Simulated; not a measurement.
Two isomers of CH4BFOSi: A = `F[SiH]1BCO1`, B = `O=CB(F)[SiH3]`.

Computed with an electronic-structure code on PBE0-D4/def2-TZVP structures; ΔE is electronic, products minus reactants. CCSD(T)/CBS is the MP2 limit (def2-TZVPP, def2-QZVPP) plus CCSD(T) − MP2 in def2-TZVPP, frozen cores. DFT in def2-TZVPP. One conformer a species, not always the lowest.

Which isomer does CCSD(T)/CBS put lower? Give the gap. (Best estimate.)

Computed: A, by 102.4 kJ/mol.

Give E(B) − E(A) in kJ/mol with PBE-D4, PBE0-D4, MP2/def2-TZVPP, HF/def2-TZVPP, B2PLYP, ωB97M-V, LDA (SPW92). (Best estimate.)

The program gave: PBE-D4 83.7, PBE0-D4 98.9, MP2/def2-TZVPP 106.6, HF/def2-TZVPP 83.8, B2PLYP 90.3, ωB97M-V 101.1, LDA (SPW92) 110.7. None reverses the order clearly.

Does the order hold for the free energy at 298.15 K (harmonic terms from PBE0-D4)? (Best estimate.)

The calculation gave: Yes: G(B) − G(A) = +79.1 kJ/mol, for one conformer each. Modes under 60 cm⁻¹, often nearly free rotors, make the harmonic entropy too high.

Largest T1 diagnostic: 0.015.

From r2SCAN to r2SCAN0 (25 % exact exchange), in def2-TZVPP and without D4, E(B) − E(A) moves by +9.6 kJ/mol. At CCSD(T), def2-SVP lies −77.8 kJ/mol from the extrapolated value and def2-TZVPP −12.1 kJ/mol.

Wall-clock times of runs on species here (9 atoms): PBE-D4/def2-TZVPP single point (2 runs), 1.9 to 4.8 s each; PBE0-D4/def2-TZVP relaxation (2 runs), 25 s to 7.2 min each. They ran on 2 threads of Intel Xeon 6975P-C or Intel Xeon at 2.7 GHz. The hosts were shared with other jobs. The program was a development build.
